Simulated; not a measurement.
Reactions of B2FH5OSi (`OBB(F)[SiH3]`).

Gas-phase electronic energies from the program, PBE0-D4/def2-TZVP geometries. CCSD(T)/CBS adds triple-zeta CCSD(T) − MP2 to the extrapolated MP2 energy (def2 sets, frozen cores). This one scheme is used for every species. DFT in def2-TZVPP. Each species was taken in one conformer, which may not be the lowest.

| reaction | PBE0-D4 (kcal/mol) | B2PLYP (kcal/mol) | CCSD(T)/CBS(def2) (kcal/mol) |
| --- | --- | --- | --- |
| `OBB(F)[SiH3]` + CH₃NH₂ → `CNB(F)[SiH3]` + `BO` | -42.4 | -43.6 | -43.0 |
| `OBB(F)[SiH3]` + CH₃NH₂ → `CNBO` + `FB[SiH3]` | -36.3 | -38.1 | -37.1 |
| `OBB(F)[SiH3]` + CH₃SH → `CSBO` + `FB[SiH3]` | -25.1 | -25.6 | -25.4 |
| `OBB(F)[SiH3]` + CH₄ → `CBO` + `FB[SiH3]` | -7.4 | -8.6 | -8.4 |

Largest T1 diagnostic: 0.015, for `OBB(F)[SiH3]`.

Wall times of runs on species here: PBE0-D4/def2-TZVP vibrational analysis (8 runs), 1.7 s to 1.7 min each. They ran on 2 to 4 threads of various AMD EPYC, Arm Neoverse and Intel Xeon processors (where recorded). Some shared hosts; development build.
